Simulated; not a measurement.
The same redistribution along the group Ti, Zr, Hf.

Computed with an electronic-structure code on PBE0-D4/def2-TZVP structures; ΔE is electronic, products minus reactants. CCSD(T)/CBS adds triple-zeta CCSD(T) − MP2 to the extrapolated MP2 energy (def2 sets, frozen cores). DFT in def2-TZVPP. B3LYP here is the variant with VWN-RPA as its local correlation; programs differ in this. Elements past krypton have def2 core potentials. For Hf, I, Ti, Zr outer-core shells are correlated without core-valence functions, which leaves a few kJ/mol of doubt a bond. Scalar relativity is left out up to krypton. Close contacts that the SMILES don't draw, and that count in the energies: I···B 2.50 Å in `BCI`.

```json
{"reaction": "`C#[C][Ti]([F])([F])[F]` + `BCI` → `[F][Ti]([F])([F])[I]` + `BCC#C`", "B3LYP-D4 (eV)": "-1.18", "MP2/CBS(def2) (eV)": "-1.12", "HF/CBS(def2) (eV)": "-1.33", "CCSD(T)/CBS(def2) (eV)": "-1.03"}
{"reaction": "`C#[C][Zr]([F])([F])[F]` + `BCI` → `[F][Zr]([F])([F])[I]` + `BCC#C`", "B3LYP-D4 (eV)": "-1.24", "MP2/CBS(def2) (eV)": "-1.18", "HF/CBS(def2) (eV)": "-1.55", "CCSD(T)/CBS(def2) (eV)": "-1.14"}
{"reaction": "`C#[C][Hf]([F])([F])[F]` + `BCI` → `[F][Hf]([F])([F])[I]` + `BCC#C`", "B3LYP-D4 (eV)": "-1.18", "MP2/CBS(def2) (eV)": "-1.12", "HF/CBS(def2) (eV)": "-1.51", "CCSD(T)/CBS(def2) (eV)": "-1.08"}
```

Largest T1 diagnostic: 0.023, for `C#[C][Ti]([F])([F])[F]`.

Wall times of runs on species here (5 to 9 atoms): PBE0-D4/def2-TZVPP single point (8 runs), 1.3 to 3.3 s each; CCSD(T)/def2-TZVPP single point (8 runs), 21 s to 4.4 min each. They ran on 2 to 4 threads of various Arm Neoverse and Intel Xeon processors. The hosts were shared, so the times are rough. The program was a development build.
